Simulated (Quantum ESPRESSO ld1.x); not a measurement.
Input file for ld1.x (Quantum ESPRESSO 7.5):

```
 &input
    zed=85.0,
    iswitch=1,
    rel=2,
    dft='PBESOL',
    config='[Kr] 4d10 4f14 5s1.75 5p6 5d9.25',
    rel_dist='average',
    verbosity='high',
    lsmall=.true.,
    prefix='ld1',
    max_out_wfc=37,
    file_charge='ld1.rho',
 /
```

Command: `OMP_NUM_THREADS=1 ld1.x < ld1.in > ld1.out`

Output (excerpt):

```
     Program LD1 v.7.5 starts

     --------------------------- All-electron run ----------------------------

     dirac relativistic calculation

     atomic number is 85.00
     dft =PBESOL   lsd =0 sic =0 latt =0  beta=0.20 tr2=1.0E-14
     Exchange-correlation= PBESOL
                           (   1   4  10   8   0   0   0)
     mesh =2131 r(mesh) =  99.22091 a.u. xmin = -8.00 dx = 0.00800
     1 Ry =  13.60569312 eV, c = 137.03599908

     n l j   nl                  e(Ry)          e(Ha)          e(eV)
     Spin orbit split results
     1 0 0.5 1S 1( 2.00)   -7044.071322436   -3522.035661218 -95839.4727496
     2 0 0.5 2S 1( 2.00)   -1282.510649758    -641.255324879 -17449.4463276
     2 1 0.5 2P 1( 2.00)   -1233.531996374    -616.765998187 -16783.0578001
     2 1 1.5 2P 1( 4.00)   -1042.468786283    -521.234393142 -14183.5103965
     3 0 0.5 3S 1( 2.00)    -319.009144493    -159.504572247  -4340.3405234
     3 1 0.5 3P 1( 2.00)    -296.865117526    -148.432558763  -4039.0556880
     3 1 1.5 3P 1( 4.00)    -253.792489629    -126.896244814  -3453.0227308
     4 0 0.5 4S 1( 2.00)     -81.294597211     -40.647298605  -1106.0693422
     4 1 0.5 4P 1( 2.00)     -71.588276637     -35.794138319   -974.0081231
     4 1 1.5 4P 1( 4.00)     -60.816367334     -30.408183667   -827.4488308
     3 2 1.5 3D 1( 4.00)    -217.813297651    -108.906648825  -2963.5008859
     3 2 2.5 3D 1( 6.00)    -208.755963423    -104.377981711  -2840.2695759
     4 2 1.5 4D 1( 4.00)     -45.104229343     -22.552114672   -613.6743030
     4 2 2.5 4D 1( 6.00)     -43.094534367     -21.547267183   -586.3310099
     4 3 2.5 4F 1( 6.00)     -22.609018558     -11.304509279   -307.6113683
     4 3 3.5 4F 1( 8.00)     -22.129691973     -11.064845986   -301.0897979
     5 0 0.5 5S 1( 1.75)     -21.580252050     -10.790126025   -293.6142869
     5 1 0.5 5P 1( 2.00)     -18.078728234      -9.039364117   -245.9736284
     5 1 1.5 5P 1( 4.00)     -15.813681333      -7.906840666   -215.1560954
     5 2 1.5 5D 1( 3.70)     -10.724431026      -5.362215513   -145.9133175
     5 2 2.5 5D 1( 5.55)     -10.399946154      -5.199973077   -141.4984759
     Averaged results
     1 0     1S 1( 2.00)   -7044.071322436   -3522.035661218 -95839.4727496
     2 0     2S 1( 2.00)   -1282.510649758    -641.255324879 -17449.4463276
     2 1     2P 1( 6.00)   -1106.156522980    -553.078261490 -15050.0261977
     3 0     3S 1( 2.00)    -319.009144493    -159.504572247  -4340.3405234
     3 1     3P 1( 6.00)    -268.150032261    -134.075016131  -3648.3670499
     4 0     4S 1( 2.00)     -81.294597211     -40.647298605  -1106.0693422
     4 1     4P 1( 6.00)     -64.407003769     -32.203501884   -876.3019282
     3 2     3D 1(10.00)    -212.378897114    -106.189448557  -2889.5620999
     4 2     4D 1(10.00)     -43.898412357     -21.949206179   -597.2683271
     4 3     4F 1(14.00)     -22.335117652     -11.167558826   -303.8847566
     5 0     5S 1( 1.75)     -21.580252050     -10.790126025   -293.6142869
     5 1     5P 1( 6.00)     -16.568696967      -8.284348483   -225.4286064
     5 2     5D 1( 9.25)     -10.529740103      -5.264870052   -143.2644125

     final scf error:  4.2E-15 reached in  29 iterations

     Etot =  -45808.343978 Ry,  -22904.171989 Ha, -623254.270636 eV

     Ekin =   54103.691451 Ry,   27051.845725 Ha,  736118.222699 eV
     Encl = -115970.044315 Ry,  -57985.022157 Ha,-1577852.834405 eV
     Eh   =   16869.988168 Ry,    8434.994084 Ha,  229527.882008 eV
     Exc  =    -811.979282 Ry,    -405.989641 Ha,  -11047.540938 eV

     normalization and overlap integrals

     s(1S/1S) =  1.000000  <r> =   0.0153  <r2> =    0.0003  r(max) =   0.0093
     LC norm =  0.89376435 + SC norm =  0.10623565 =  1.00000000
     s(2S/2S) =  1.000000  <r> =   0.0636  <r2> =    0.0049  r(max) =   0.0542
     LC norm =  0.97534551 + SC norm =  0.02465449 =  1.00000000
     s(2P/2P) =  1.000000  <r> =   0.0520  <r2> =    0.0034  r(max) =   0.0400
     LC norm =  0.97524946 + SC norm =  0.02475054 =  1.00000000
     s(2P/2P) =  1.000000  <r> =   0.0613  <r2> =    0.0046  r(max) =   0.0477
     LC norm =  0.97847067 + SC norm =  0.02152933 =  1.00000000
     s(3S/3S) =  1.000000  <r> =   0.1653  <r2> =    0.0314  r(max) =   0.1534
     LC norm =  0.99165234 + SC norm =  0.00834766 =  1.00000000
     s(3P/3P) =  1.000000  <r> =   0.1560  <r2> =    0.0284  r(max) =   0.1428
     LC norm =  0.99170491 + SC norm =  0.00829509 =  1.00000000
     s(3P/3P) =  1.000000  <r> =   0.1728  <r2> =    0.0347  r(max) =   0.1584
     LC norm =  0.99264605 + SC norm =  0.00735395 =  1.00000000
     s(4S/4S) =  1.000000  <r> =   0.3630  <r2> =    0.1489  r(max) =   0.3442
     LC norm =  0.99707425 + SC norm =  0.00292575 =  1.00000000
     s(4P/4P) =  1.000000  <r> =   0.3632  <r2> =    0.1502  r(max) =   0.3414
     LC norm =  0.99717250 + SC norm =  0.00282750 =  1.00000000
     s(4P/4P) =  1.000000  <r> =   0.3982  <r2> =    0.1802  r(max) =   0.3728
     LC norm =  0.99753638 + SC norm =  0.00246362 =  1.00000000
     s(3D/3D) =  1.000000  <r> =   0.1498  <r2> =    0.0263  r(max) =   0.1236
     LC norm =  0.99275464 + SC norm =  0.00724536 =  1.00000000
     s(3D/3D) =  1.000000  <r> =   0.1549  <r2> =    0.0280  r(max) =   0.1276
     LC norm =  0.99300104 + SC norm =  0.00699896 =  1.00000000
     s(4D/4D) =  1.000000  <r> =   0.3998  <r2> =    0.1845  r(max) =   0.3640
     LC norm =  0.99773905 + SC norm =  0.00226095 =  1.00000000
     s(4D/4D) =  1.000000  <r> =   0.4108  <r2> =    0.1945  r(max) =   0.3728
     LC norm =  0.99783077 + SC norm =  0.00216923 =  1.00000000
     s(4F/4F) =  1.000000  <r> =   0.4139  <r2> =    0.2032  r(max) =   0.3254
     LC norm =  0.99818107 + SC norm =  0.00181893 =  1.00000000
     s(4F/4F) =  1.000000  <r> =   0.4197  <r2> =    0.2088  r(max) =   0.3307
     LC norm =  0.99821826 + SC norm =  0.00178174 =  1.00000000
     s(5S/5S) =  1.000000  <r> =   0.7835  <r2> =    0.6865  r(max) =   0.7359
     LC norm =  0.99914833 + SC norm =  0.00085167 =  1.00000000
     s(5P/5P) =  1.000000  <r> =   0.8255  <r2> =    0.7652  r(max) =   0.7659
     LC norm =  0.99923381 + SC norm =  0.00076619 =  1.00000000
     s(5P/5P) =  1.000000  <r> =   0.9050  <r2> =    0.9188  r(max) =   0.8364
     LC norm =  0.99934592 + SC norm =  0.00065408 =  1.00000000
     s(5D/5D) =  1.000000  <r> =   1.0437  <r2> =    1.2339  r(max) =   0.9355
     LC norm =  0.99951021 + SC norm =  0.00048979 =  1.00000000
     s(5D/5D) =  1.000000  <r> =   1.0713  <r2> =    1.2992  r(max) =   0.9582
     LC norm =  0.99953257 + SC norm =  0.00046743 =  1.00000000

     LC charge = 76.39029156 + SC charge =  0.60970845 = 77.00000000

     ------------------------ End of All-electron run ------------------------
```

Run on one thread of a shared host, so times are rough (Intel(R) Xeon(R) Processor @ 2.60GHz): 0.81 s of CPU time, 0.91 s wall, 29 iterations on 2131 mesh points.
